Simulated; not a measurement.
Results of a calculation; reference values are marked as such.
How relativity changes the ionisation of the mendelevium ion Md2+ ([Rn] 5f13) to Md3+ ([Rn] 5f12). Spin-unpolarised spherical Kohn-Sham, BLYP, point nucleus unless stated (finite: rms radius 5.8921 fm), a radial shooting solver on a logarithmic mesh with Libxc functionals. A level marked "c x" has the speed of light scaled by that factor and shares open shells by 2j + 1; other Dirac levels either fill j = l - 1/2 first or share by 2j + 1.

level,E(Md2+) (hartree),E(Md3+) (hartree),IE (eV),HOMO,<r> HOMO (bohr)
non-rel.,-32036.3429,-32035.0241,35.887,5f,0.9951
scalar-rel.,-35654.7165,-35653.6961,27.766,5f,1.079
"scalar-rel., finite nucleus",-35609.0843,-35608.0632,27.785,5f,1.079
"Dirac, 2j+1 shares",-35858.8166,-35857.8095,27.405,5f7/2,1.105
"Dirac, low j first",-35858.8505,-35857.8809,26.382,5f7/2,1.106
"Dirac, 2j+1 shares, finite nucleus",-35811.8845,-35810.8765,27.428,5f7/2,1.104
"Dirac, c x 1.5",-33423.6258,-33422.4486,32.033,5f7/2,1.035
"Dirac, c x 5",-32147.9989,-32146.6929,35.538,5f7/2,0.9983

NIST Atomic Spectra Database: 24.3 eV (semi-empirical). The relativistic part of the total energy of Md2+ is -3776 hartree (Dirac, 2j+1 shares, finite nucleus), 12 % of the non-relativistic value. Spin polarisation and multiplet splitting of open shells are left out at every level.

Beside tabulated values, note that relativity, absent from the non-relativistic runs, is large for the heavy elements, and spin-unpolarised runs miss the spin-polarisation part of the exchange energy of open shells, and scalar-relativistic runs lack spin-orbit coupling.

Cost: 16 timed runs behind this took 0.19 to 0.31 s of wall time each (median 0.29 s), on one thread (processor not recorded).
